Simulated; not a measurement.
Results of a calculation; reference values are marked as such.
Np IV, configuration [Rn] 5f2 6d0.5 7s1.5 (fractional occupations, a model configuration).

Level of theory: scalar-relativistic Kohn-Sham, r2SCAN, spin-polarised, spherical densities, finite nucleus; open shells are filled with parallel spins first (spin-orbit coupling, left out, can overturn this in heavy ions); meta-GGA in the generalised Kohn-Sham scheme; Fermi nuclear charge, rms radius 5.7436 fm (a radial shooting solver on a logarithmic mesh with Libxc functionals).

Energy parts (eV):
part                       energy
total                  -782320.71
kinetic                 923056.87
electron-nucleus      -1979626.69
Hartree                 287308.87
exchange-correlation    -13059.77

Orbitals (lengths in bohr, moments of r in powers of bohr; r(max) is where P^2 peaks):
1s up: occ. 1; eigenvalue (eV) -119195.1; r(max) 0.007970; <r^4> 1.852e-07
1s down: occ. 1; eigenvalue (eV) -119195.1; r(max) 0.007970; <r^4> 1.852e-07
2s up: occ. 1; eigenvalue (eV) -22448.54; r(max) 0.04750; <r^4> 0.00002521
2s down: occ. 1; eigenvalue (eV) -22448.52; r(max) 0.04750; <r^4> 0.00002521
2p up: occ. 3; eigenvalue (eV) -18595.28; r(max) 0.04070; <r^4> 0.00002319
2p down: occ. 3; eigenvalue (eV) -18595.26; r(max) 0.04070; <r^4> 0.00002319
3s up: occ. 1; eigenvalue (eV) -5733.179; r(max) 0.1345; <r^4> 0.0008867
3s down: occ. 1; eigenvalue (eV) -5732.847; r(max) 0.1344; <r^4> 0.0008867
3p up: occ. 3; eigenvalue (eV) -4662.484; r(max) 0.1375; <r^4> 0.001067
3p down: occ. 3; eigenvalue (eV) -4662.137; r(max) 0.1375; <r^4> 0.001067
3d up: occ. 5; eigenvalue (eV) -3744.078; r(max) 0.1126; <r^4> 0.0008268
3d down: occ. 5; eigenvalue (eV) -3743.807; r(max) 0.1126; <r^4> 0.0008267
4s up: occ. 1; eigenvalue (eV) -1508.361; r(max) 0.2993; <r^4> 0.01780
4s down: occ. 1; eigenvalue (eV) -1508.180; r(max) 0.2994; <r^4> 0.01780
4p up: occ. 3; eigenvalue (eV) -1157.423; r(max) 0.3202; <r^4> 0.02479
4p down: occ. 3; eigenvalue (eV) -1157.295; r(max) 0.3202; <r^4> 0.02479
4d up: occ. 5; eigenvalue (eV) -806.9580; r(max) 0.3232; <r^4> 0.03116
4d down: occ. 5; eigenvalue (eV) -806.8010; r(max) 0.3233; <r^4> 0.03114
4f up: occ. 7; eigenvalue (eV) -438.1942; r(max) 0.2809; <r^4> 0.03543
4f down: occ. 7; eigenvalue (eV) -437.8911; r(max) 0.2810; <r^4> 0.03536
5s up: occ. 1; eigenvalue (eV) -368.0993; r(max) 0.6218; <r^4> 0.3197
5s down: occ. 1; eigenvalue (eV) -367.0651; r(max) 0.6211; <r^4> 0.3178
5p up: occ. 3; eigenvalue (eV) -259.1489; r(max) 0.6898; <r^4> 0.5215
5p down: occ. 3; eigenvalue (eV) -257.7258; r(max) 0.6889; <r^4> 0.5182
5d up: occ. 5; eigenvalue (eV) -143.8345; r(max) 0.7764; <r^4> 1.034
5d down: occ. 5; eigenvalue (eV) -142.0413; r(max) 0.7751; <r^4> 1.031
5f up: occ. 2; eigenvalue (eV) -38.2785; r(max) 0.9874; <r^4> 6.028
5f down: occ. 0; eigenvalue (eV) -36.2907; r(max) 0.9852; <r^4> 6.214
6s up: occ. 1; eigenvalue (eV) -84.3248; r(max) 1.302; <r^4> 6.724
6s down: occ. 1; eigenvalue (eV) -82.7306; r(max) 1.305; <r^4> 6.840
6p up: occ. 3; eigenvalue (eV) -55.7549; r(max) 1.527; <r^4> 14.20
6p down: occ. 3; eigenvalue (eV) -54.4112; r(max) 1.531; <r^4> 14.25
6d up: occ. 0.5; eigenvalue (eV) -27.7827; r(max) 2.008; <r^4> 53.82
6d down: occ. 0; eigenvalue (eV) -26.3862; r(max) 1.998; <r^4> 55.63
7s up: occ. 1; eigenvalue (eV) -25.8579; r(max) 2.866; <r^4> 144.3
7s down: occ. 0.5; eigenvalue (eV) -24.3527; r(max) 2.920; <r^4> 161.0

The highest occupied level is 7s down at -24.353 eV. The configuration is held as typed, so some empty levels lie below it. Spin moment in Bohr magnetons: 3. The spin density at the nucleus is 178.4 e/bohr^3 (1s 0.9, 2s -0.6, 3s -8.2, 4s 11.5, 5s -36.7, 6s 27.2, 7s 184.3).

Run on one thread of a shared host, so times are rough (Arm Neoverse N1): 0.42 s of CPU time, 0.42 s wall, 12 iterations on 2297 mesh points.
